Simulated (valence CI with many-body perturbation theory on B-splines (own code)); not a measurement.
## E1 line list for Fl

Computed by relativistic CI+MBPT: four valence electrons over a frozen Dirac-Fock core [Rn] 5f14 6d10, radial functions for each j: 11 s, 11 p, 10 d, 8 f, 5 g, 2 h, with the one-electron correlation potential Σ1, the two-electron term Σ2, the three-electron term Σ3, Breit, model QED; selected CI, second order for the rest (own B-spline code, finite nucleus).

Mean errors against measured p-block spectra of neutral and singly charged atoms are about 60 cm⁻¹ for light ones, 150 cm⁻¹ for heavy ones and 200 to 350 for 6p and 7p shells, the worst levels three or four times that. The list stops below the first excitations out of the core.

Lines 1 to 32 of 32 in falling wavelength, among levels below 57910 cm⁻¹, chosen from the strongest by gf and those to the six lowest levels. Wavelengths and rates use the calculated energies, so an error of 300 cm⁻¹ moves a line at 4531 nm by 14 % and its rate by three times that or more. Electric multipoles are in the length gauge, E1 and E2 with the static RPA response of the core. Weak lines are less certain than strong ones. Lines between different terms over intervals too small for the method are left out, as are lines whose strength nearly cancels. The highest levels of a list are the least certain.

Levels are named by their leading jj configuration (3d3/2^4 stands for four electrons in 3d with j = 3/2), which in mixed levels can hold well under half, so a name can repeat and another be missing.

```
λ vac (nm)                   Upper                   Lower   A (s⁻¹)  S (a.u.)
      4531     (7s^2 7p1/2 9s) J=1  (7s^2 7p1/2 8p3/2) J=2  1.31e+06  1.80e+02
      4358     (7s^2 7p1/2 9s) J=0  (7s^2 7p1/2 8p3/2) J=1  1.77e+06  7.25e+01
      4204     (7s^2 7p1/2 9s) J=1  (7s^2 7p1/2 8p3/2) J=1  3.68e+05  4.05e+01
      3082  (7s^2 7p1/2 7d3/2) J=1  (7s^2 7p1/2 8p1/2) J=0  1.59e+06  6.89e+01
      2398  (7s^2 7p1/2 7d3/2) J=2  (7s^2 7p1/2 8p1/2) J=1  3.87e+06  1.32e+02
      2220     (7s^2 7p1/2 9s) J=1  (7s^2 7p1/2 8p1/2) J=0  7.58e+05  1.23e+01
      2178  (7s^2 7p1/2 7d3/2) J=1  (7s^2 7p1/2 8p1/2) J=1  1.39e+06  2.13e+01
      2175  (7s^2 7p1/2 7d5/2) J=2  (7s^2 7p1/2 8p1/2) J=1  5.73e+03  1.46e-01
      1734     (7s^2 7p1/2 9s) J=0  (7s^2 7p1/2 8p1/2) J=1  4.45e+06  1.14e+01
      1709     (7s^2 7p1/2 9s) J=1  (7s^2 7p1/2 8p1/2) J=1  3.62e+06  2.67e+01
      1339  (7s^2 7p1/2 8p1/2) J=1     (7s^2 7p1/2 8s) J=1  9.76e+06  3.47e+01
      1279  (7s^2 7p1/2 8p1/2) J=1     (7s^2 7p1/2 8s) J=0  5.28e+06  1.64e+01
      1134  (7s^2 7p1/2 8p1/2) J=0     (7s^2 7p1/2 8s) J=1  2.05e+07  1.48e+01
     914.0  (7s^2 7p1/2 8p3/2) J=1     (7s^2 7p1/2 8s) J=1  1.06e+07  1.20e+01
     899.9  (7s^2 7p1/2 8p3/2) J=2     (7s^2 7p1/2 8s) J=1  3.10e+07  5.57e+01
     885.9  (7s^2 7p1/2 8p3/2) J=1     (7s^2 7p1/2 8s) J=0  2.19e+07  2.25e+01
     752.3     (7s^2 7p1/2 8s) J=1  (7s^2 7p1/2 7p3/2) J=2  3.43e+07  2.16e+01
     659.9     (7s^2 7p1/2 8s) J=0  (7s^2 7p1/2 7p3/2) J=1  5.71e+07  8.10e+00
     645.2     (7s^2 7p1/2 8s) J=1  (7s^2 7p1/2 7p3/2) J=1  1.06e+07  4.23e+00
     401.1  (7s^2 7p1/2 7d3/2) J=2  (7s^2 7p1/2 7p3/2) J=2  2.08e+07  3.31e+00
     394.4  (7s^2 7p1/2 7d3/2) J=1  (7s^2 7p1/2 7p3/2) J=2  2.17e+06  1.97e-01
     394.3  (7s^2 7p1/2 7d5/2) J=2  (7s^2 7p1/2 7p3/2) J=2  1.13e+07  1.71e+00
     393.1  (7s^2 7p1/2 7d5/2) J=3  (7s^2 7p1/2 7p3/2) J=2  1.18e+08  2.47e+01
     375.8     (7s^2 7p1/2 9s) J=1  (7s^2 7p1/2 7p3/2) J=2  7.62e+06  5.99e-01
     368.5  (7s^2 7p1/2 7d3/2) J=2  (7s^2 7p1/2 7p3/2) J=1  1.41e+06  1.74e-01
     362.8  (7s^2 7p1/2 7d3/2) J=1  (7s^2 7p1/2 7p3/2) J=1  1.86e+07  1.31e+00
     362.8  (7s^2 7p1/2 7d5/2) J=2  (7s^2 7p1/2 7p3/2) J=1  1.23e+08  1.45e+01
     348.0     (7s^2 7p1/2 9s) J=0  (7s^2 7p1/2 7p3/2) J=1  1.23e+07  2.57e-01
     347.0     (7s^2 7p1/2 9s) J=1  (7s^2 7p1/2 7p3/2) J=1  1.44e+06  8.88e-02
     229.1     (7s^2 7p1/2 8s) J=1      (7s^2 7p1/2^2) J=0  7.71e+07  1.37e+00
     179.5  (7s^2 7p1/2 7d3/2) J=1      (7s^2 7p1/2^2) J=0  1.89e+08  1.61e+00
     175.5     (7s^2 7p1/2 9s) J=1      (7s^2 7p1/2^2) J=0  4.52e+07  3.62e-01
```

The run behind this took 3.5 min of wall time on one thread of Arm Neoverse V1. The host was shared with other jobs, which can slow a run.
